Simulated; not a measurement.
System: CH₃BO, charge 0, singlet. CH3BO (SMILES B.[O+]#[C-]).
B3LYP-D3(BJ)/def2-TZVP minimum from the program:
```xyz
6

B     -1.2707    -0.1095    -0.3964
H     -1.8577    -0.5366     0.5673
H     -1.5942     1.0112    -0.7049
H     -1.2378    -0.8787    -1.3254
O      1.2490     0.1076     0.3896
C      0.1752     0.0151     0.0546
```
Charge 0, spin multiplicity 1.

Total energies in cc-pVTZ, 16 correlated electrons, 3 frozen orbitals. Radicals and triplets start from unrestricted determinants; spin-orbit coupling is neglected. Correlated methods leave the cores frozen. No relativity.

```tsv
method	program	energy (Eh)	minus CCSDT(Q) (mEh)
HF	unnamed code	-139.19173	542.01
MP2	unnamed code	-139.69160	42.14
CCSD	unnamed code	-139.70817	25.56
CCSD(T)	unnamed code	-139.73172	2.02
CCSDT(Q)	unnamed code	-139.73373	0.00
```

Rough core times of the program's runs on a shared machine: CCSD(T) under 20 s, CCSDT(Q) 30 min.
